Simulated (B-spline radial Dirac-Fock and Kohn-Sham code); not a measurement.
Binding energies of Ra⁷¹⁺

System: radium as Ra⁷¹⁺ in the configuration [Ne] 3s2 3p5; nuclear rms radius 5.7211 fm (A = 226).

Calculated with a radial B-spline solver, using Dirac-Fock energy differences between relaxed states, corrected for Breit and QED terms. Electron correlation is not included. Energies are counted from the vacuum level. Subshells whose hole state is unreliable or did not converge are left out.

All terms are in eV, carry their sign (relaxation lowers the binding energy) and add up to the binding energy; ⟨r⟩ is the mean radius of the orbital in the initial state.

| subshell | −ε (Koopmans) | relaxation | Breit | QED | binding energy | ⟨r⟩ (bohr) |
| --- | --- | --- | --- | --- | --- | --- |
| 1s | 110779.1 | -37.84 | -411.66 | -219.20 | 110110.4 | 0.015 |
| 2s | 25298.9 | -8.14 | -49.90 | -36.10 | ? | 0.060 |
| 2p1/2 | 24605.1 | -11.17 | -80.05 | -2.39 | 24511.5 | 0.049 |
| 3s | 10001.0 | -0.99 | -12.04 | -9.74 | 9978.2 | 0.148 |
| 3p | 9177.2 | -1.06 | -13.43 | -1.44 | 9161.3 | 0.152 |

Task: Which binding energy belongs in the row of 2s?

Result: 25204.8 eV, the sum of the terms in that row (to rounding).

For the deepest level, K (1s), the Breit terms make up -0.374 % of the binding energy, QED -0.199 % and orbital relaxation -0.034 %.

Going to the tabulated ground configuration of the next ion removes an electron from M2,3 (3p), computed at 9161.3 eV. NIST lists 8880 ± 60 eV as the ionisation energy of this species (theoretical), -281.32 eV from the computed value. Where a p, d or f shell is open in either ion the computed value averages over both j values and all terms, while the table refers to the lowest levels; that difference holds spin-orbit splitting (largest in heavy or highly charged ions), term energies where several electrons share open shells, and correlation, and it can reach 10 % or more.
